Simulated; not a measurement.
The numbers below are computed, except where a source is named.
Effect of the nuclear size on the curium ion Cm85+, [Ne] 3s1. Level of theory: Dirac Kohn-Sham, exchange-only LDA, spin-unpolarised, spherical densities, finite nucleus; Fermi nuclear charge, rms radius 5.8153 fm (a radial shooting solver on a logarithmic mesh with Libxc functionals). The rms radius is varied about that value; shifts are against it.

rms radius (fm)  total energy shift (eV)  density at nucleus (e/bohr^3)  1s1/2 shift (meV)  2s1/2 shift (meV)  2p1/2 shift (meV)  3s1/2 shift (meV)  3p1/2 (empty) shift (meV)  4s1/2 (empty) shift (meV)
4.9197                              -149                      9.322e+06             -59000             -10700               -965              -3000                       -337                      -1200
5.6059                             -35.8                      8.591e+06             -14100              -2560               -232               -719                      -80.8                       -288
5.8153                                 0                      8.396e+06              0.000              0.000              0.000              0.000                      0.000                      0.000
6.2805                              81.2                      8.001e+06              32100               5810                527               1630                        184                        654
6.7865                               172                      7.621e+06              68000              12300               1120               3460                        391                       1390

Slopes of the eigenvalues against <r^2> in GHz/fm^2, as finite differences over the two radii next to the reference (eigenvalue slopes, not the field-shift constants of lines): 1s1/2 1390000, 2s1/2 252000, 2p1/2 22900, 3s1/2 70900, 3p1/2 (empty) 7980, 4s1/2 (empty) 28400.

Cost: 5 timed runs behind this took 0.05 s of wall time each, on one thread (processor not recorded).
